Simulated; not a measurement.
Consider the redistribution: `BO[SiH3]` + `O=CS[SiH3]` → `O=CBO[SiH3]` + `[SiH3]S`.

Computed with an electronic-structure code on PBE0-D4/def2-TZVP structures; ΔE is electronic, products minus reactants. CCSD(T)/CBS is the MP2 limit (def2-TZVPP, def2-QZVPP) plus CCSD(T) − MP2 in def2-TZVPP, frozen cores. DFT in def2-TZVPP. B3LYP here is the variant with VWN-RPA as its local correlation; programs differ in this. One conformer a species, not always the lowest.

`BO[SiH3]`:

Cartesian coordinates in Å:
```
B -0.745 1.302 -0.440
O -0.383 0.399 0.492
Si 0.538 -0.977 0.413
H -0.378 1.172 -1.579
H -1.433 2.221 -0.096
H 1.019 -1.192 -0.976
H -0.304 -2.115 0.849
H 1.685 -0.811 1.336
```

`O=CS[SiH3]`:

```xyz
8

O    -0.246   -1.440    1.056
C    -0.147   -0.380    1.607
S     0.097    1.164    0.785
Si    0.116    0.328   -1.210
H    -0.200   -0.264    2.703
H    -1.184   -0.311   -1.511
H     1.244   -0.616   -1.361
H     0.318    1.520   -2.069
```

`O=CBO[SiH3]`:

Cartesian coordinates in Å:
```
O 1.018 0.202 -1.371
C 0.531 1.257 -1.022
B -0.458 1.268 0.253
O -0.675 0.095 0.846
Si -0.139 -1.471 0.572
H 0.783 2.178 -1.591
H -0.983 2.263 0.666
H 1.327 -1.570 0.745
H -0.600 -1.968 -0.743
H -0.804 -2.255 1.643
```

`[SiH3]S`:

Cartesian coordinates in Å:
```
Si -0.441 -0.232 -0.174
S 1.254 1.067 -0.245
H -0.035 -1.654 -0.034
H -1.131 -0.028 -1.469
H -1.351 0.117 0.947
H 1.705 0.729 0.975
```

| level | ΔE (kJ/mol) | difference from CCSD(T)/CBS |
| --- | --- | --- |
| PBE0-D4 | 14.2 | 7.9 |
| B3LYP-D4 | 14.2 | 7.9 |
| r2SCAN0-D4 | 14.3 | 8.0 |
| r2SCAN | 20.7 | 14.4 |
| LC-ωPBE | 5.5 | -0.8 |
| HF/def2-SVP | -9.3 | -15.6 |
| CCSD/def2-TZVPP | 1.2 | -5.1 |
| CCSD(T)/def2-TZVPP | 5.6 | -0.7 |
| HF/def2-QZVPP | 0.6 | -5.7 |
| SCS-MP2/def2-QZVPP | 9.5 | 3.2 |
| CCSD(T)/CBS | 6.3 | 0 |

Largest T1 diagnostic among the species: 0.017.

From PBE to PBE0 (25 % exact exchange), in def2-TZVPP and without D4, ΔE moves by −7.5 kJ/mol. Leaving LDA and LC-ωPBE aside and taking each functional with its dispersion term where it has one, the values, not all of them listed here, spread over 16.3 kJ/mol, from ωB97M-V to revPBE-D4. At CCSD(T), def2-SVP lies −5.5 kJ/mol from the extrapolated value and def2-TZVPP −0.7 kJ/mol.

CCSD(T)/CBS has its own doubt, a few kJ/mol and more with outer-core shells, so smaller differences from it don't rank the levels.

Wall times of runs on species here (6 to 10 atoms): revPBE-D4/def2-TZVPP single point (4 runs), 0.8 to 2.4 s each; PBE-D4/def2-TZVPP single point (4 runs), 0.95 to 2.9 s each; B3LYP-D4/def2-TZVPP single point (4 runs), 1.2 to 5 s each; B97M-V/def2-TZVPP single point (4 runs), 3.3 to 12 s each; PBE0-D4/def2-TZVP relaxation (4 runs), 7.5 to 38 s each; PBE0-D4/def2-TZVP vibrational analysis (4 runs), 25 s to 1.9 min each. They ran on 2 to 4 threads of Arm Neoverse V1 or Arm Neoverse V2 (where recorded). Some hosts were shared, and the program was a development build.
